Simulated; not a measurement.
A set of 12 reactions (group exchange), with CCSD(T)/CBS values in kJ/mol:

```tsv
reaction	ΔE
`B[SiH2]O` + `O=COC=S` → `O[SiH2]OC=S` + `BC=O`	-114.1
`[SiH3][SiH2][SiH2][GeH2][SiH2][SiH3]` + `N[SiH]1C[SiH2]1` → `N[Si@@H]1[SiH2][C@H]1[SiH3]` + `[SiH3][SiH2][GeH2][SiH2][SiH3]`	-18.3
`B[SiH2]O` + `FCC(F)F` → `B[SiH](O)F` + `FCCF`	-202.5
`ClC[SiH2][SbH2]` + CH₃SH → `SC[SiH2][SbH2]` + `CCl`	-7.4
`CC[BH][GeH3]` + `BC` → `BCBCC` + GeH₄	-26.3
`O[CH2][GeH2][SiH3]` + `C#COC(C)F` → `C#[C][GeH2][SiH3]` + `CC(F)OCO`	-118.8
`C[SiH](O)[SiH2]O` + `SC1=NC1` → `O[SiH2]C1=NC1` + `C[SiH](O)S`	-133.9
`[CH3][Ge]([F])([F])[F]` + `C#C/C=C/C` → `[CH3][Ge]([CH3])([F])[F]` + `C#C/C=C/F`	116.7
`O=CO[SiH2][SiH2]O` + `COCCCl` → `O[SiH2][SiH2]CCl` + `COCOC=O`	126.3
`CN(C)[SiH2]O` + `C[Si](O)(F)F` → `O[SiH2]C[Si](O)(F)F` + `CNC`	51.2
`[SiH3]B1C[SiH2]1` + `COCO` → `OCOC[SiH3]` + `B1C[SiH2]1`	25.5
`FCCBS` + `[BH2][GaH2]` → `[BH2][GaH][CH2]CF` + `BS`	1.6
```

Gas-phase electronic energies from the program, PBE0-D4/def2-TZVP geometries. CCSD(T)/CBS is the MP2 limit (def2-TZVPP, def2-QZVPP) plus CCSD(T) − MP2 in def2-TZVPP, frozen cores. This one scheme is used for every species. Double bonds are as drawn, so ΔE can hold a change between cis and trans. DFT in def2-TZVPP. B3LYP here is the variant with VWN-RPA as its local correlation; programs differ in this. Elements past krypton have def2 core potentials. For Ga, Ge, Sb outer-core shells are correlated without core-valence functions, which leaves a few kJ/mol of doubt a bond. Scalar relativity is left out up to krypton. One conformer a species, not always the lowest.

(1) Give the mean, mean absolute and largest difference (level minus CCSD(T)/CBS, kJ/mol) for: B3LYP-D4, B2PLYP, PBE, r2SCAN, PBE0, B3LYP, HF/def2-TZVPP, SCS-MP2/def2-TZVPP, CCSD/def2-TZVPP, CCSD(T)/def2-TZVPP, MP2/def2-QZVPP, SCS-MP2/def2-QZVPP, MP2/CBS(def2), CCSD/CBS(def2). (Best estimate.)

The largest T1 diagnostic in the set is 0.021, for `BC=O` (customary mark 0.02).

CCSD(T)/CBS is a level of theory with its own doubt, and the functionals carry their triple-zeta basis error, so these figures describe this set and don't rank the functionals.

## Answers

(1) Computed: 
| level | mean | mean absolute | largest |
| --- | --- | --- | --- |
| B3LYP-D4 | 3.0 | 5.0 | 12.9 |
| B2PLYP | 0.9 | 2.3 | 5.3 |
| PBE | 6.0 | 11.8 | 27.0 |
| r2SCAN | 2.8 | 5.8 | 12.3 |
| PBE0 | 5.1 | 9.4 | 16.9 |
| B3LYP | 2.7 | 5.4 | 11.9 |
| HF/def2-TZVPP | 0.7 | 7.1 | 15.7 |
| SCS-MP2/def2-TZVPP | -1.2 | 3.0 | -8.6 |
| CCSD/def2-TZVPP | 0.6 | 2.0 | 5.5 |
| CCSD(T)/def2-TZVPP | 0.6 | 2.0 | 6.6 |
| MP2/def2-QZVPP | -1.9 | 4.4 | 8.4 |
| SCS-MP2/def2-QZVPP | -1.6 | 4.0 | -9.2 |
| MP2/CBS(def2) | -2.1 | 4.5 | -9.8 |
| CCSD/CBS(def2) | 0.1 | 1.2 | -2.9 |

Wall times of runs on species here (5 to 20 atoms): PBE0-D4/def2-TZVPP single point (47 runs), 0.35 to 6.5 s each on 2 to 4 threads, plus one NVIDIA H100 GPU for 5 of the runs; MP2/def2-QZVPP single point (41 runs), 3.3 to 45 s each on 2 to 4 threads, plus one NVIDIA H100 GPU for 5 of the runs; PBE0-D4/def2-TZVP relaxation (47 runs), 2.5 to 97 s each on 2 to 4 threads, plus one NVIDIA H100 GPU for 5 of the runs; CCSD(T)/def2-TZVPP single point (47 runs), 1.4 s to 13 min each on 2 to 4 threads, plus one NVIDIA H100 GPU for 6 of the runs. They ran on various AMD EPYC, Arm Neoverse and Intel Xeon processors (where recorded). Some hosts and some GPUs were shared with other jobs. The program was a development build.
